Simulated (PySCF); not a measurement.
PySCF job for (1Z)-1-chloro-2-fluorobuta-1,3-diene (C₄H₄ClF), SMILES C=C/C(F)=C/Cl, CAM-B3LYP/def2-TZVP. Coordinates come from a B3LYP-D3(BJ)/def2-SVP optimisation. The values are those of a single conformer.

```python
import numpy as np
from pyscf import gto, scf, dft, lo
from pyscf.data import radii
from pyscf.prop.polarizability import rks as pol

mol = gto.M(
    atom='''
    C    -0.01470149   -2.91527673    0.00000000
    C     0.67701226   -1.76593278    0.00000000
    C     0.05852238   -0.45031807    0.00000000
    F    -1.27935837   -0.43837297    0.00000000
    C     0.74368959    0.70754436    0.00000000
    Cl   -0.01568908    2.25557513    0.00000000
    H    -1.10693396   -2.91649026    0.00000000
    H     0.49645393   -3.88000272    0.00000000
    H     1.77087772   -1.77096933    0.00000000
    H     1.83340560    0.71194119    0.00000000
    ''',
    basis='def2-TZVP',
    charge=0,
    spin=0,
    symmetry=True,
    max_memory=1600,
    verbose=4,
)
mf = dft.RKS(mol, xc='cam-b3lyp').density_fit(auxbasis='def2-universal-jkfit')
mf.grids.level = 3
mf.conv_tol = 1e-10
mf.max_cycle = 100
mf.kernel()
mf.analyze()

dm = mf.make_rdm1()
dma, dmb = (dm[0], dm[1]) if dm.ndim == 3 else (dm / 2, dm / 2)
S, Zs, sl = mol.intor('int1e_ovlp'), mol.atom_charges(), mol.aoslice_by_atom()[:, 2:]
def atom_sum(d, blocks=sl):
    return np.array([d[p0:p1].sum() for p0, p1 in blocks])
pop = {'Mulliken': (atom_sum(np.diag(dma @ S)), atom_sum(np.diag(dmb @ S)))}
for name, c in (('lowdin', lo.orth_ao(mol, 'lowdin', pre_orth_ao=None)), ('meta_lowdin', lo.orth_ao(mol, 'meta_lowdin'))):
    c = S @ c
    pop[name] = (atom_sum(np.diag(c.T @ dma @ c)), atom_sum(np.diag(c.T @ dmb @ c)))
orbo = mf.mo_coeff[:, mf.mo_occ > 0]
c = S @ lo.vec_lowdin(lo.iao.iao(mol, orbo), S)
ref = lo.iao.reference_mol(mol).aoslice_by_atom()[:, 2:]
pop['IAO'] = (atom_sum(np.diag(c.T @ dma @ c), ref), atom_sum(np.diag(c.T @ dmb @ c), ref))
for name, (a, b) in pop.items():
    print(name, 'charges', (Zs - a - b).round(4), 'spin', (a - b).round(4))
PS, RS = (dma + dmb) @ S, (dma - dmb) @ S
mayer = np.array([[(PS[a:b, c:d] * PS[c:d, a:b].T + RS[a:b, c:d] * RS[c:d, a:b].T).sum() for c, d in sl] for a, b in sl])
c = S @ lo.orth_ao(mol, 'lowdin', pre_orth_ao=None)
wa, wb = c.T @ dma @ c, c.T @ dmb @ c
wiberg = np.array([[2 * (wa[a:b, e:f]**2 + wb[a:b, e:f]**2).sum() for e, f in sl] for a, b in sl])
for i in range(mol.natm):
    for j in range(i):
        if max(mayer[i, j], wiberg[i, j]) > 0.1:
            print(f'bond order {mol.atom_symbol(j)}{j + 1}-{mol.atom_symbol(i)}{i + 1}: Mayer {mayer[i, j]:.3f}, Wiberg (Lowdin) {wiberg[i, j]:.3f}')
# multipoles about the centre of nuclear charge
Zn = np.array([gto.charge(mol.atom_pure_symbol(i)) for i in range(mol.natm)])
O = Zn @ mol.atom_coords() / Zn.sum()
R = mol.atom_coords() - O
with mol.with_common_orig(O):
    r, rr = mol.intor('int1e_r'), mol.intor('int1e_rr').reshape(3, 3, mol.nao, mol.nao)
dip = (Zs @ R - np.einsum('xij,ij->x', r, dma + dmb)) * 2.541746473
q2 = np.einsum('a,ax,ay->xy', Zs, R, R) - np.einsum('xyij,ij->xy', rr, dma + dmb)
quad = (1.5 * q2 - 0.5 * np.trace(q2) * np.eye(3)) * 1.3450342
print('dipole / D', dip.round(4), 'traceless quadrupole (Buckingham) / D A', quad.round(4))
# charges fitted to the electrostatic potential on shells of 1.4 to 2.0 van der Waals radii
rv = radii.VDW[Zn]
leb = dft.LebedevGrid.MakeAngularGrid(50)[:, :3]
pts = np.vstack([p for s in (1.4, 1.6, 1.8, 2.0) for i in range(mol.natm) for p in [mol.atom_coord(i) + s * rv[i] * leb]
                 for p in [p[(np.linalg.norm(p[:, None] - mol.atom_coords(), axis=2) >= s * rv - 1e-6).all(1)]]])
A = 1 / np.linalg.norm(pts[:, None] - mol.atom_coords(), axis=2)
V = A @ Zs - np.hstack([np.einsum('gij,ij->g', mol.intor('int1e_grids', grids=p), dma + dmb) for p in np.array_split(pts, 40)])
n = mol.natm
esp = np.linalg.solve(np.block([[A.T @ A, np.ones((n, 1))], [np.ones((1, n)), np.zeros((1, 1))]]), np.r_[A.T @ V, mol.charge])[:n]
print('ESP charges', esp.round(4))
p = pol.Polarizability(mf)
p.max_cycle_cphf = 60
try:
    alpha = p.polarizability()
except RuntimeError as err:
    print('polarisability failed:', err)
```

Program output:

```
PySCF version 2.14.0

[INPUT] verbose = 4
[INPUT] num. atoms = 10
[INPUT] num. electrons = 54
[INPUT] charge = 0
[INPUT] spin (= nelec alpha-beta = 2S) = 0
[INPUT] symmetry True subgroup None
[INPUT] Mole.unit = angstrom
[INPUT] Symbol           X                Y                Z      unit          X                Y                Z       unit  Magmom
[INPUT]  1 C     -0.014701490000  -2.915276730000   0.000000000000 AA   -0.027781789723  -5.509074597018   0.000000000000 Bohr   0.0
[INPUT]  2 C      0.677012260000  -1.765932780000   0.000000000000 AA    1.279367754373  -3.337129308592   0.000000000000 Bohr   0.0
[INPUT]  3 C      0.058522380000  -0.450318070000   0.000000000000 AA    0.110591270358  -0.850977821243   0.000000000000 Bohr   0.0
[INPUT]  4 F     -1.279358370000  -0.438372970000   0.000000000000 AA   -2.417636934470  -0.828404853712   0.000000000000 Bohr   0.0
[INPUT]  5 C      0.743689590000   0.707544360000   0.000000000000 AA    1.405369646790   1.337065061381   0.000000000000 Bohr   0.0
[INPUT]  6 Cl    -0.015689080000   2.255575130000   0.000000000000 AA   -0.029648064346   4.262419249080   0.000000000000 Bohr   0.0
[INPUT]  7 H     -1.106933960000  -2.916490260000   0.000000000000 AA   -2.091802022380  -5.511367836362   0.000000000000 Bohr   0.0
[INPUT]  8 H      0.496453930000  -3.880002720000   0.000000000000 AA    0.938161961164  -7.332142503367   0.000000000000 Bohr   0.0
[INPUT]  9 H      1.770877720000  -1.770969330000   0.000000000000 AA    3.346473890894  -3.346647008704   0.000000000000 Bohr   0.0
[INPUT] 10 H      1.833405600000   0.711941190000   0.000000000000 AA    3.464634459244   1.345373865897   0.000000000000 Bohr   0.0

nuclear repulsion = 261.987103365662
point group symmetry = Cs
symmetry origin: [1.39979710e-09 1.39979733e-09 0.00000000e+00]
symmetry axis x: [1.00000000e+00 1.13533818e-10 0.00000000e+00]
symmetry axis y: [-1.13533818e-10  1.00000000e+00  0.00000000e+00]
symmetry axis z: [0. 0. 1.]
[...]
MO #192 (A' #132), energy= 4.92833471051672 occ= 0
MO #193 (A' #133), energy= 5.07589884587252 occ= 0
MO #194 (A' #134), energy= 5.21856430022906 occ= 0
MO #195 (A' #135), energy= 5.39100364686511 occ= 0
MO #196 (A" #61), energy= 6.92814808359928 occ= 0
MO #197 (A' #136), energy= 6.937045410032 occ= 0
MO #198 (A" #62), energy= 7.0463582565875 occ= 0
MO #199 (A' #137), energy= 7.11057856550907 occ= 0
MO #200 (A" #63), energy= 7.29411779156455 occ= 0
MO #201 (A' #138), energy= 7.44594541247437 occ= 0
MO #202 (A' #139), energy= 7.58474921461423 occ= 0
MO #203 (A" #64), energy= 8.40335970060802 occ= 0
MO #204 (A' #140), energy= 8.5350370324506 occ= 0
MO #205 (A" #65), energy= 8.81876209676659 occ= 0
MO #206 (A' #141), energy= 9.01755074619566 occ= 0
MO #207 (A' #142), energy= 9.05117957483989 occ= 0
MO #208 (A" #66), energy= 10.7645198412165 occ= 0
MO #209 (A' #143), energy= 10.8138596059663 occ= 0
MO #210 (A' #144), energy= 11.3179049562348 occ= 0
MO #211 (A' #145), energy= 22.0701348854576 occ= 0
MO #212 (A' #146), energy= 22.3114978044552 occ= 0
MO #213 (A' #147), energy= 22.6576145931633 occ= 0
MO #214 (A' #148), energy= 22.9357529233159 occ= 0
MO #215 (A' #149), energy= 25.5855423041482 occ= 0
MO #216 (A' #150), energy= 57.2729201232477 occ= 0
 ** Mulliken pop on meta-lowdin orthogonal AOs  **
 ** Mulliken pop  **
pop of  0 C 1s            1.99989
pop of  0 C 2s            1.01905
pop of  0 C 3s            0.00362
pop of  0 C 4s            0.00053
pop of  0 C 5s            0.00006
pop of  0 C 2px           1.11654
pop of  0 C 2py           1.08811
pop of  0 C 2pz           0.98519
pop of  0 C 3px           0.00479
pop of  0 C 3py           0.00582
pop of  0 C 3pz           0.00507
pop of  0 C 4px           0.00036
pop of  0 C 4py           0.00090
pop of  0 C 4pz           0.00083
pop of  0 C 3dxy          0.00218
pop of  0 C 3dyz          0.00062
pop of  0 C 3dz^2         0.00219
pop of  0 C 3dxz          0.00023
pop of  0 C 3dx2-y2       0.00141
pop of  0 C 4dxy          0.00029
pop of  0 C 4dyz          0.00005
pop of  0 C 4dz^2         0.00004
pop of  0 C 4dxz          0.00002
pop of  0 C 4dx2-y2       0.00050
pop of  0 C 4f-3          0.00010
pop of  0 C 4f-2          0.00001
pop of  0 C 4f-1          0.00046
pop of  0 C 4f+0          0.00021
pop of  0 C 4f+1          0.00046
pop of  0 C 4f+2          0.00000
pop of  0 C 4f+3          0.00115
pop of  1 C 1s            1.99989
pop of  1 C 2s            0.97168
pop of  1 C 3s            0.00407
pop of  1 C 4s            0.00043
pop of  1 C 5s            0.00009
pop of  1 C 2px           1.09601
pop of  1 C 2py           1.01737
pop of  1 C 2pz           1.01130
pop of  1 C 3px           0.00483
pop of  1 C 3py           0.00567
pop of  1 C 3pz           0.00159
pop of  1 C 4px           0.00058
pop of  1 C 4py           0.00108
pop of  1 C 4pz           0.00019
pop of  1 C 3dxy          0.00209
pop of  1 C 3dyz          0.00140
pop of  1 C 3dz^2         0.00219
pop of  1 C 3dxz          0.00046
pop of  1 C 3dx2-y2       0.00113
pop of  1 C 4dxy          0.00040
pop of  1 C 4dyz          0.00005
pop of  1 C 4dz^2         0.00006
pop of  1 C 4dxz          0.00012
pop of  1 C 4dx2-y2       0.00079
pop of  1 C 4f-3          0.00021
pop of  1 C 4f-2          0.00008
pop of  1 C 4f-1          0.00052
pop of  1 C 4f+0          0.00032
pop of  1 C 4f+1          0.00055
pop of  1 C 4f+2          0.00006
pop of  1 C 4f+3          0.00119
pop of  2 C 1s            1.99989
pop of  2 C 2s            0.90950
pop of  2 C 3s            0.00632
pop of  2 C 4s            0.00066
pop of  2 C 5s            0.00017
pop of  2 C 2px           0.69900
pop of  2 C 2py           1.05058
pop of  2 C 2pz           1.00167
pop of  2 C 3px           0.01069
pop of  2 C 3py           0.00682
pop of  2 C 3pz           0.00115
pop of  2 C 4px           0.00059
pop of  2 C 4py           0.00118
pop of  2 C 4pz           0.00001
pop of  2 C 3dxy          0.00371
pop of  2 C 3dyz          0.00157
pop of  2 C 3dz^2         0.00182
pop of  2 C 3dxz          0.00447
pop of  2 C 3dx2-y2       0.00131
pop of  2 C 4dxy          0.00047
pop of  2 C 4dyz          0.00002
pop of  2 C 4dz^2         0.00011
pop of  2 C 4dxz          0.00013
pop of  2 C 4dx2-y2       0.00106
pop of  2 C 4f-3          0.00040
pop of  2 C 4f-2          0.00009
pop of  2 C 4f-1          0.00071
pop of  2 C 4f+0          0.00056
pop of  2 C 4f+1          0.00054
pop of  2 C 4f+2          0.00009
pop of  2 C 4f+3          0.00107
pop of  3 F 1s            1.99996
pop of  3 F 2s            1.82307
pop of  3 F 3s            0.00424
pop of  3 F 4s            0.00058
pop of  3 F 5s            0.00001
pop of  3 F 2px           1.53990
pop of  3 F 2py           1.96054
pop of  3 F 2pz           1.91745
pop of  3 F 3px           0.00131
pop of  3 F 3py           0.00420
pop of  3 F 3pz           0.00238
pop of  3 F 4px           0.00009
pop of  3 F 4py           0.00015
pop of  3 F 4pz           0.00012
pop of  3 F 3dxy          0.00126
pop of  3 F 3dyz          0.00005
pop of  3 F 3dz^2         0.00119
pop of  3 F 3dxz          0.00147
pop of  3 F 3dx2-y2       0.00329
pop of  3 F 4dxy          0.00013
pop of  3 F 4dyz          0.00002
pop of  3 F 4dz^2         0.00014
pop of  3 F 4dxz          0.00011
pop of  3 F 4dx2-y2       0.00033
pop of  3 F 4f-3          0.00006
pop of  3 F 4f-2          0.00000
pop of  3 F 4f-1          0.00000
pop of  3 F 4f+0          0.00003
pop of  3 F 4f+1          0.00008
pop of  3 F 4f+2          0.00005
pop of  3 F 4f+3          0.00014
pop of  4 C 1s            1.99989
pop of  4 C 2s            1.01033
pop of  4 C 3s            0.00508
pop of  4 C 4s            0.00109
pop of  4 C 5s            0.00010
pop of  4 C 2px           1.08651
pop of  4 C 2py           0.92114
pop of  4 C 2pz           1.11708
pop of  4 C 3px           0.00560
pop of  4 C 3py           0.00683
pop of  4 C 3pz           0.00362
pop of  4 C 4px           0.00089
pop of  4 C 4py           0.00140
pop of  4 C 4pz           0.00013
pop of  4 C 3dxy          0.00356
pop of  4 C 3dyz          0.00233
pop of  4 C 3dz^2         0.00292
pop of  4 C 3dxz          0.00055
pop of  4 C 3dx2-y2       0.00189
pop of  4 C 4dxy          0.00021
pop of  4 C 4dyz          0.00010
pop of  4 C 4dz^2         0.00010
pop of  4 C 4dxz          0.00010
pop of  4 C 4dx2-y2       0.00060
pop of  4 C 4f-3          0.00026
pop of  4 C 4f-2          0.00002
pop of  4 C 4f-1          0.00077
pop of  4 C 4f+0          0.00063
pop of  4 C 4f+1          0.00074
pop of  4 C 4f+2          0.00012
pop of  4 C 4f+3          0.00157
pop of  5 Cl 1s           1.99999
pop of  5 Cl 2s           1.99968
pop of  5 Cl 3s           1.85358
pop of  5 Cl 4s           0.00335
pop of  5 Cl 5s           0.00019
pop of  5 Cl 2px          1.99992
pop of  5 Cl 2py          1.99989
pop of  5 Cl 2pz          1.99992
pop of  5 Cl 3px          1.83313
pop of  5 Cl 3py          1.37407
pop of  5 Cl 3pz          1.92776
pop of  5 Cl 4px          0.00349
pop of  5 Cl 4py          0.00500
pop of  5 Cl 4pz          0.00182
pop of  5 Cl 5px          0.00015
pop of  5 Cl 5py          0.00039
pop of  5 Cl 5pz          0.00013
pop of  5 Cl 6px          0.00015
pop of  5 Cl 6py          0.00011
pop of  5 Cl 6pz          0.00006
pop of  5 Cl 3dxy         0.00546
pop of  5 Cl 3dyz         0.00437
pop of  5 Cl 3dz^2        0.00287
pop of  5 Cl 3dxz         0.00097
pop of  5 Cl 3dx2-y2      0.00443
pop of  5 Cl 4dxy         0.00030
pop of  5 Cl 4dyz         0.00004
pop of  5 Cl 4dz^2        0.00002
pop of  5 Cl 4dxz         0.00002
pop of  5 Cl 4dx2-y2      0.00031
pop of  5 Cl 4f-3         0.00021
pop of  5 Cl 4f-2         0.00011
pop of  5 Cl 4f-1         0.00022
pop of  5 Cl 4f+0         0.00010
pop of  5 Cl 4f+1         0.00006
pop of  5 Cl 4f+2         0.00007
pop of  5 Cl 4f+3         0.00041
pop of  6 H 1s            0.85785
pop of  6 H 2s            0.00522
pop of  6 H 3s            0.00274
pop of  6 H 2px           0.00086
pop of  6 H 2py           0.00007
pop of  6 H 2pz           0.00017
pop of  7 H 1s            0.86212
pop of  7 H 2s            0.00488
pop of  7 H 3s            0.00257
pop of  7 H 2px           0.00020
pop of  7 H 2py           0.00069
pop of  7 H 2pz           0.00018
pop of  8 H 1s            0.86507
pop of  8 H 2s            0.00476
pop of  8 H 3s            0.00256
pop of  8 H 2px           0.00083
pop of  8 H 2py           0.00011
pop of  8 H 2pz           0.00013
pop of  9 H 1s            0.84456
pop of  9 H 2s            0.00540
pop of  9 H 3s            0.00301
pop of  9 H 2px           0.00086
pop of  9 H 2py           0.00021
pop of  9 H 2pz           0.00024
 [note: PySCF takes these on meta-Lowdin orbitals]
 ** Mulliken atomic charges  **
charge of    0C =     -0.24068
charge of    1C =     -0.12641
charge of    2C =      0.29362
charge of    3F =     -0.26235
charge of    4C =     -0.17615
charge of    5Cl =     -0.02275
charge of    6H =      0.13309
charge of    7H =      0.12936
charge of    8H =      0.12655
charge of    9H =      0.14572
Dipole moment(X, Y, Z, Debye):  1.75032, -1.57078,  0.00000
Mulliken charges [-0.2751 -0.1741  0.2736 -0.1927 -0.1401 -0.0605  0.1463  0.1369  0.1295
  0.1562] spin [0. 0. 0. 0. 0. 0. 0. 0. 0. 0.]
lowdin charges [-0.1771 -0.179  -0.3281  0.2064 -0.4578  0.3804  0.1324  0.1288  0.1555
  0.1386] spin [0. 0. 0. 0. 0. 0. 0. 0. 0. 0.]
meta_lowdin charges [-0.2407 -0.1264  0.2936 -0.2623 -0.1762 -0.0228  0.1331  0.1294  0.1265
  0.1457] spin [0. 0. 0. 0. 0. 0. 0. 0. 0. 0.]
IAO charges [-0.2934 -0.1606  0.2998 -0.2703 -0.2269  0.0003  0.1618  0.1583  0.1562
  0.1747] spin [0. 0. 0. 0. 0. 0. 0. 0. 0. 0.]
bond order C1-C2: Mayer 1.842, Wiberg (Lowdin) 2.098
bond order C1-C3: Mayer -0.010, Wiberg (Lowdin) 0.245
bond order C2-C3: Mayer 1.046, Wiberg (Lowdin) 1.260
bond order C2-F4: Mayer -0.034, Wiberg (Lowdin) 0.108
bond order C3-F4: Mayer 1.072, Wiberg (Lowdin) 1.708
bond order C2-C5: Mayer 0.008, Wiberg (Lowdin) 0.235
bond order C3-C5: Mayer 1.755, Wiberg (Lowdin) 1.934
bond order F4-C5: Mayer 0.014, Wiberg (Lowdin) 0.165
bond order C3-Cl6: Mayer 0.049, Wiberg (Lowdin) 0.211
bond order C5-Cl6: Mayer 1.151, Wiberg (Lowdin) 1.740
bond order C1-H7: Mayer 0.959, Wiberg (Lowdin) 0.887
bond order C2-H7: Mayer 0.008, Wiberg (Lowdin) 0.112
bond order C1-H8: Mayer 0.973, Wiberg (Lowdin) 0.892
bond order C2-H8: Mayer -0.008, Wiberg (Lowdin) 0.118
bond order C1-H9: Mayer 0.009, Wiberg (Lowdin) 0.106
bond order C2-H9: Mayer 0.946, Wiberg (Lowdin) 0.816
bond order C3-H10: Mayer -0.017, Wiberg (Lowdin) 0.117
bond order C5-H10: Mayer 0.953, Wiberg (Lowdin) 0.863
dipole / D [ 1.7503 -1.5708  0.    ] traceless quadrupole (Buckingham) / D A [[ 2.3469 -0.637   0.    ]
 [-0.637   2.5992  0.    ]
 [ 0.      0.     -4.9462]]
ESP charges [-0.3938 -0.2359  0.4474 -0.1721 -0.4319 -0.0074  0.1975  0.1945  0.1674
  0.2344]
Isotropic polarizability 67.2176391561
Polarizability anisotropy 68.1355147469
```

The calculation finished and met its thresholds. Polarizabilities are in bohr³; the printed anisotropy uses only the diagonal elements in this frame and leaves out the xy element (7.30 bohr³).

Cost: around 100 core-seconds (rough).
